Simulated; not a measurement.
Starting geometry of a relaxation: Li2O4, start arrangement: planar triangle, atoms in the order Li-O-O-Li-O-O.

```xyz
6

Li    -1.7763    -1.0273     0.0000
O      0.0000    -1.0273     0.0000
O      1.7763    -1.0273     0.0000
Li     0.8882     0.5181     0.0000
O      0.0000     2.0457     0.0000
O     -0.8882     0.5181     0.0000
```
Charge 0, spin multiplicity 1.

Q: Does this structure survive relaxation with PBE0-D3(BJ)/def2-TZVP, restricted, and what comes out?

A: After 12 energy evaluations the energy has fallen by 3.71 eV and the atoms rearrange to a network that is planar, 8 bonds (1 Li with 2 neighbours, 1 Li with 4 neighbours, 2 O with 2 neighbours, 2 O with 3 neighbours). Against the start: Newly counted as bonds: O2–O3 (1.78 → 1.31 Å), O5–O6 (1.77 → 1.31 Å). The end point (C2v): saddle of order 3, 558i, 134i, 72i cm⁻¹. The lowest imaginary mode moves mainly Li4. The symmetry of the start probably held the run here.
Followed downhill from there, the structure relaxes by a further 1.63 eV and now the atoms rearrange to a network that is three-dimensional, 10 bonds (2 Li with 4 neighbours, 4 O with 3 neighbours). Newly counted as bonds: Li1–O3 (3.01 → 1.88 Å), Li1–O5 (3.01 → 1.88 Å). The end point (D2h): minimum.

Final geometry:
Bonds (Å): Li1–O2 1.883, Li1–O3 1.884, Li1–O5 1.884, Li1–O6 1.883, O2–O3 1.328, O2–Li4 1.883, O3–Li4 1.884, Li4–O5 1.884, Li4–O6 1.883, O5–O6 1.328; angles (°): O2–Li1–O3 41.3, O2–Li1–O5 87.7, O2–Li1–O6 73.3, O3–Li1–O5 73.2, O3–Li1–O6 87.7, O5–Li1–O6 41.3, Li1–O2–O3 69.4, Li1–O2–Li4 92.3, O3–O2–Li4 69.4, Li1–O3–O2 69.4, Li1–O3–Li4 92.3, O2–O3–Li4 69.4, O2–Li4–O3 41.3, O2–Li4–O5 87.7, O2–Li4–O6 73.3, O3–Li4–O5 73.2, O3–Li4–O6 87.7, O5–Li4–O6 41.3, Li1–O5–Li4 92.3, Li1–O5–O6 69.4, Li4–O5–O6 69.4, Li1–O6–Li4 92.3, Li1–O6–O5 69.4, Li4–O6–O5 69.4.

The multiplicity was held at 1; other spin states were not compared, and one may lie lower. Bonds are judged by distance (1.2 times the sum of covalent radii, 1.32 for bridging hydrogen, 1.5 where pieces are held stiffly; atoms across a flat four-ring of two O, N, S or halogen bridges, and doubly bridged s-block atoms, are not joined).
